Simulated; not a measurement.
Two structures of CH7AlO3, singlet, reached by relaxing down either side of one saddle point (PBE0-D4/def2-TZVP). Energies are electronic, without zero-point energy. Computed with an electronic-structure code (basis: def2-TZVPP and def2-QZVPP); correlated methods freeze the cores. Extrapolation: Hartree–Fock as exp(−7.88 √X), correlation as X^−2.97. First:

```xyz
12
angstrom
Al -0.6662 0.4579 0.2667
O -0.1483 -1.1354 0.1961
C 0.5342 -1.8837 -0.7657
O -1.5224 0.9133 1.6520
O -0.4491 1.4300 -1.1063
H 1.3123 1.0766 1.4750
H 1.4731 1.3682 0.8002
H 0.6769 -1.3353 -1.7047
H 1.5216 -2.1757 -0.3900
H -0.0217 -2.8004 -0.9900
H -1.9111 1.7745 1.7837
H -0.7993 2.3104 -1.2171
```

Second:

```
12
angstrom
Al -0.1580 1.1426 0.5450
O 0.8700 -0.3835 -0.1439
C 0.4251 -1.7423 -0.0684
O -1.6797 0.4083 0.8535
O 0.0665 1.9065 -0.9973
H 1.0121 -0.0984 -1.0583
H 0.6304 1.6713 1.8118
H -0.5229 -1.8689 -0.5912
H 1.1923 -2.3964 -0.4836
H 0.2796 -1.9659 0.9854
H -2.4101 0.4997 0.2453
H 0.2948 2.8274 -1.0982
```

(1) Which bonds change from the first to the second?

(2) Give the saddle point's structure and its height above each. (An estimate is asked for; the value comes from the calculation.)

No T1 diagnostic of these runs exceeds 0.013.

Answers

(1) CH₅AlO₃ ([CH3][O][Al]([OH])[OH]) + H₂ → AlH₃O₂ ([OH][AlH][OH]) + CH₄O ([CH3][OH]) (still joined by a long Al–O bond); bonds formed: Al1–H7, O2–H6; bonds broken: H6–H7; bonds weakened to dative contacts: Al1–O2.

(2) By the calculation: 23.18 kcal/mol above the first and 20.63 kcal/mol above the second (CCSD(T) at an estimated basis limit (MP2 extrapolated from triple and quadruple zeta, plus CCSD(T) − MP2 in triple zeta)).
```tsv
atom	x (Å)	y (Å)	z (Å)
Al1	-0.3584	0.8407	0.4582
O2	0.3965	-0.8152	0.4637
C3	0.6439	-1.6586	-0.6502
O4	-1.4164	1.2167	1.7248
O5	-0.5671	1.3038	-1.1643
H6	1.2107	0.0537	0.7877
H7	1.2962	1.0798	1.0259
H8	0.8802	-1.0776	-1.5459
H9	1.4716	-2.3301	-0.4148
H10	-0.2478	-2.2574	-0.8465
H11	-2.3057	1.5448	1.6179
H12	-1.0036	2.0998	-1.4565
```

Labels in which every atom is bracketed show which atoms are joined, not bond orders.

For scale, one of the runs: CCSD(T)/def2-TZVPP, 264 basis functions, launched by `dft run in.yaml --threads 8 --pin off --events-out ev --progress --plain --max-ram 19148MiB`. The run took 100 s on 8 CPU threads of an Arm Neoverse V2 (shared host), with 6.7 GiB of host memory at its peak.
